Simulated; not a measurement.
System: CBr2F2, charge 0, singlet. CBr2F2 (dibromo(difluoro)methane, SMILES FC(F)(Br)Br).
B3LYP-D3(BJ)/def2-TZVP minimum from the program:
```
C
F 1 1.3321
F 1 1.3321 2 108.09
Br 1 1.9533 2 109.16 3 118.63
Br 1 1.9533 2 109.16 3 -118.63
```
Charge 0, spin multiplicity 1.

Quantity: atomisation energy (electronic, to ground-state atoms), in kcal/mol. Open shells are spin-unrestricted; no spin-orbit coupling. Cores are frozen in correlated methods (noble-gas shells, and filled d and f shells in the p block). No relativity. CBS(X,Y): correlation extrapolated as X^-3, Hartree-Fock from the larger set. A bracket is a step between two methods taken in the basis named. Spin-orbit terms, left out, reach several kcal/mol for Br and I, and more for heavier atoms.

CCSD(T)/CBS(cc-pVTZ,cc-pVQZ) + [CCSDT(Q) - CCSD(T)]/cc-pVDZ gives 363.5 kcal/mol.

Task: How far off this value is PBE/def2-TZVPD, in which direction, and which of these levels come nearer: B3LYP/def2-TZVPD, PBE0/def2-TZVPD, wB97M-V/def2-TZVPD, CCSD(T)/CBS(cc-pVTZ,cc-pVQZ)?

Result: PBE gives 389.4 kcal/mol, 25.9 kcal/mol above it. Differences of the others: B3LYP/def2-TZVPD -10.3; PBE0/def2-TZVPD 3.7; wB97M-V/def2-TZVPD 0.0; CCSD(T)/CBS(cc-pVTZ,cc-pVQZ) -0.7 kcal/mol. Nearer than PBE: B3LYP/def2-TZVPD, PBE0/def2-TZVPD, wB97M-V/def2-TZVPD, CCSD(T)/CBS(cc-pVTZ,cc-pVQZ).
